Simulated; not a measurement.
Computed with an electronic-structure code on PBE0-D4/def2-TZVP structures; ΔE is electronic, products minus reactants. CCSD(T)/CBS is the MP2 limit (def2-TZVPP, def2-QZVPP) plus CCSD(T) − MP2 in def2-TZVPP, frozen cores. DFT in def2-TZVPP. HSE06 is defined as in plane-wave codes. For Ge outer-core shells are correlated without core-valence functions, which leaves a few kJ/mol of doubt a bond. Scalar relativity is left out up to krypton. Each species was taken in one conformer, which may not be the lowest.

`C[CH2][GeH2][Cl]` → `CCCl` + `[GeH2]`  (germylene formation by 1,1-elimination)

`C[CH2][GeH2][Cl]`:

Cartesian coordinates in Å:
```
C -1.003 1.030 -0.074
C -0.410 -0.175 0.641
Ge 1.251 -0.802 -0.164
Cl 0.801 -1.370 -2.207
H -0.323 1.885 -0.053
H -1.940 1.344 0.395
H -1.216 0.804 -1.121
H -0.191 0.053 1.689
H -1.106 -1.018 0.639
H 2.314 0.305 -0.261
H 1.821 -2.057 0.515
```

`CCCl`:

Z-matrix (Å, degrees):
```
C
C 1 1.507
H 1 1.091 2 111.0
H 1 1.094 2 109.6 3 119.7
H 1 1.091 2 111.0 3 -120.6
Cl 2 1.788 1 111.4 3 60.3
H 2 1.089 1 111.9 3 179.1
H 2 1.089 1 111.9 3 -58.5
```

`[GeH2]`:

```xyz
3

Ge    0.091   -0.181   -0.719
H    -0.991    0.659    0.098
H     0.900   -0.478    0.622
```

Task: Is it downhill or uphill in electronic energy at CCSD(T)/CBS, and by how much? (Best estimate.)

Result: The calculation gave: Uphill: ΔE = +69.2 kcal/mol.

Task: What do these levels give: PBE0-D4, r2SCANh-D4, HSE06-D4, CAM-B3LYP-D4, B2PLYP, PBE, r2SCAN, r2SCANh, CAM-B3LYP, HF/def2-TZVPP, MP2/def2-QZVPP, CCSD/CBS(def2)? (Best estimate.)

Result: the program gave: PBE0-D4 70.0, r2SCANh-D4 72.1, HSE06-D4 70.0, CAM-B3LYP-D4 67.0, B2PLYP 66.5, PBE 64.7, r2SCAN 71.2, r2SCANh 71.5, CAM-B3LYP 65.1, HF/def2-TZVPP 63.1, MP2/def2-QZVPP 74.7, CCSD/CBS(def2) 68.2 kcal/mol.

Largest T1 diagnostic among the species: 0.012.

From PBE to PBE0 (25 % exact exchange), in def2-TZVPP and without D4, ΔE moves by +3.4 kcal/mol. At CCSD(T), def2-SVP lies −2.7 kcal/mol from the extrapolated value and def2-TZVPP +1.0 kcal/mol.

Wall times of runs on species here (3 to 11 atoms): CCSD(T)/def2-SVP single point (3 runs), 0.55 to 6 s each on 2 to 4 threads; CAM-B3LYP-D4/def2-TZVPP single point (3 runs), 0.7 to 3.4 s each on 2 to 4 threads; r2SCANh-D4/def2-TZVPP single point (3 runs), 1.1 to 4.8 s each on 2 to 4 threads; CCSD(T)/def2-QZVPP single point, 6.5 s on 2 threads; MP2/def2-QZVPP single point (2 runs), 12 to 21 s each on 2 to 4 threads; PBE0-D4/def2-TZVP vibrational analysis (3 runs), 3 s to 2.3 min each on 2 to 4 threads. The processor was Arm Neoverse V1 (where recorded). Some hosts were shared, so the times are rough. The program was a development build.
